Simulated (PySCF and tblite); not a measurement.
5 regioisomers of C₅H₆GeN₂:

```tsv
isomer	SMILES
A	[N:1]#[C:2][c:3]1[cH:4][cH:5][nH:6][c:7]1[GeH3:8]
B	[N:1]#[C:2][c:3]1[cH:4][nH:5][c:6]([GeH3:7])[cH:8]1
C	[N:1]#[C:2][c:3]1[cH:4][nH:5][cH:6][c:7]1[GeH3:8]
D	[N:1]#[C:2][c:3]1[cH:4][c:5]([GeH3:6])[cH:7][nH:8]1
E	[N:1]#[C:2][c:3]1[nH:4][cH:5][cH:6][c:7]1[GeH3:8]
```

Each isomer is a Boltzmann average at 298.15 K over at most 3 conformers: GFN2-xTB geometries, energies PBE0/pcSseg-1 (D3(BJ) added where defined), GIAO shieldings PBE0/pcSseg-1, GFN2-xTB thermal terms. Programs: PySCF with density fitting and tblite.

(1) What shifts does each isomer give (ppm)?

Spin–orbit effects of the heavy atoms on shieldings are missing. H on N, O and S are left out: they exchange, and hydrogen bonds move them by several ppm. Unscaled ¹⁵N shifts at such levels can be off by tens of ppm; differences between conformers or isomers are more reliable. Shifts are unscaled: against experiment ¹³C can be off by 15 ppm or more and ¹H by 0.8 ppm. At least one structure keeps an imaginary mode at the tight-binding level.

Results:

(1) 
A: ¹H (against TMS): 6.91 (H5, 1H), 6.88 (H4, 1H). ¹³C (against TMS): 133.3 (C7), 125.4 (C5), 121.4 (C2), 121.2 (C4), 110.3 (C3). ¹⁵N (against NH3): 317.5 (N1), 188.4 (N6).

B: ¹H (against TMS): 7.37 (H4, 1H), 7.00 (H8, 1H). ¹³C (against TMS): 134.0 (C4), 130.1 (C8), 122.9 (C6), 120.1 (C2), 102.0 (C3). ¹⁵N (against NH3): 315.6 (N1), 186.3 (N5).

C: ¹H (against TMS): 7.26 (H4, 1H), 6.78 (H6, 1H). ¹³C (against TMS): 130.5 (C4), 128.1 (C6), 120.9 (C2), 120.6 (C7), 106.9 (C3). ¹⁵N (against NH3): 317.8 (N1), 178.1 (N5).

D: ¹H (against TMS): 7.22 (H4, 1H), 6.90 (H7, 1H). ¹³C (against TMS): 134.0 (C4), 131.7 (C7), 118.3 (C2), 114.6 (C5), 107.7 (C3). ¹⁵N (against NH3): 323.6 (N1), 183.2 (N8).

E: ¹H (against TMS): 6.90 (H5, 1H), 6.66 (H6, 1H). ¹³C (against TMS): 129.2 (C7), 125.6 (C5), 123.0 (C6), 119.0 (C2), 112.2 (C3). ¹⁵N (against NH3): 324.6 (N1), 183.4 (N4). H not on carbon is left out.


¹⁵N shifts are against a computed isolated NH3 molecule, about 20 ppm from the liquid.

Time and hardware: the run behind this (14 atoms in its input) needed 3.1 min of wall time on one thread of Arm Neoverse V1, with a peak memory of 0.99 GiB. The host was shared with other jobs.
